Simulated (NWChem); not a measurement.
|  | SMILES | formula | geometry optimised at |
|---|---|---|---|
| A | C#CB(C)C#C | C5H5B | PBE0/def2-SVP |
| B | CO[Si]Br | CH3BrOSi, singlet | PBE-D3(BJ)/def2-SVP |
| C | COc1ccc[se]1 | C5H6OSe | PBE0/def2-SVP |
| D | CN[SiH2][SiH3] | CH9NSi2 | PBE-D3(BJ)/def2-SVP |

**Question.** Rank by dipole moment, lowest first, as NWChem gives it at B3LYP/6-31G*. Flexible species stand in one conformer each, which need not be the lowest.

**Answer.** A (0.25 D), D (1.47 D), C (1.79 D), B (2.07 D)
